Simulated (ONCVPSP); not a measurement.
## uranium (U): one change to an ONCV potential, before and after

- Element: uranium (U)
- Generator: ONCVPSP 4.0.1
- Type: optimised norm-conserving Vanderbilt (ONCV)
- Functional: Wu-Cohen
- Relativity: scalar-relativistic
- Frozen core: [Xe] 4f14 5d10
- Valence charge: 14
- Reference configuration: 5f3 6s2 6p6 6d1 7s2
- Partial waves: 6s+7s: rc 2.75 bohr, ncon 4, nbas 8, qcut 5.5 1/bohr, 2 projectors; 6p: rc 2.30 bohr, ncon 4, nbas 8, qcut 6.4 1/bohr, 3 projectors, debl 2.1 Ha; 6d: rc 2.90 bohr, ncon 4, nbas 8, qcut 3.4 1/bohr, 2 projectors, debl 2.9 Ha; 5f: rc 1.25 bohr, ncon 5, nbas 9, qcut 8 1/bohr, 3 projectors, debl 3 Ha
- Local potential: polynomial inside 0.95 bohr (lpopt 5, dvloc0 6 Ha)
- Core correction: none

All-electron outer shells of the reference configuration (Wu-Cohen, scalar-relativistic, ld1.x):

```json
{"shell": "5d", "level (eV)": "-98.93", "outermost node (bohr)": "0.43", "outermost maximum (bohr)": "0.80"}
{"shell": "6s", "level (eV)": "-47.88", "outermost node (bohr)": "0.78", "outermost maximum (bohr)": "1.35"}
{"shell": "6p", "level (eV)": "-23.23", "outermost node (bohr)": "0.89", "outermost maximum (bohr)": "1.61"}
{"shell": "7s", "level (eV)": "-4.27", "outermost node (bohr)": "1.75", "outermost maximum (bohr)": "3.46"}
{"shell": "5f", "level (eV)": "-3.33", "outermost node (bohr)": "0.44", "outermost maximum (bohr)": "1.07"}
{"shell": "6d", "level (eV)": "-2.35", "outermost node (bohr)": "1.07", "outermost maximum (bohr)": "2.41"}
```

Change: all radii scaled by about 1.24 (s 3.42, p 2.86, d 3.60, f 1.56 bohr); local potential polynomial inside 1.18 bohr (lpopt 5, dvloc0 6 Ha).

Cutoffs: the cutoffs (Ha) at which the residual kinetic energy of the hardest occupied pseudo-wave falls to 1 and 0.1 mHa per electron; they do not see the model core or the augmentation charge, which bear on the density cutoff. Errors are all-electron minus pseudo energies relative to the spin-unpolarised reference configuration.

Problem. What does the change do?

Solution. The potential gets softer (193 Ha and 219 Ha → 111 Ha and 136 Ha); the bound ghosts move from f, p, s to s; the lowest positive-energy flag moves from d at 51.1 eV to p at 131.7 eV; of the 3 tests that both files solve, the error grows in 2 and shrinks in 0 by more than 15 % and 0.3 meV (median size 12.1 → 15.4 meV). A larger radius leaves more room for a smooth pseudo-wave, so fewer plane waves are needed.

```tsv
quantity	base	changed
cutoff, loose	193 Ha	111 Ha
cutoff, tight	219 Ha	136 Ha
loose cutoff by channel	s 8.2 Ha, p 13 Ha, d 4.6 Ha, f 193 Ha	s 5.9 Ha, p 9.5 Ha, d 4.3 Ha, f 111 Ha
bound ghosts	s, p, f	s
GHOST(+) flags under 300 eV	d at 51.1 eV	p at 131.7 eV, d at 152.7 eV
tests with a reliable result	3 of 4	3 of 4
error for 5f3 6s2 6p6 6d1 7s1, meV [ΔE 6.74 eV]	-4.3	-4.7
error for 5f3 6s2 6p6 6d1 7s0, meV [ΔE 18.73 eV]	-12	-15
error for 5f2 6s2 6p6 6d1 7s2, meV [ΔE 8.50 eV]	+57	+87
```

 A true bound ghost makes a file unfit for plane-wave use even where its test errors are small: the radial tests pick states by their node count and pass the ghost by.

Cost: of two timed runs behind this, the shorter took 7 s of wall time and the longer 7.5 s, on one thread (processor not recorded).
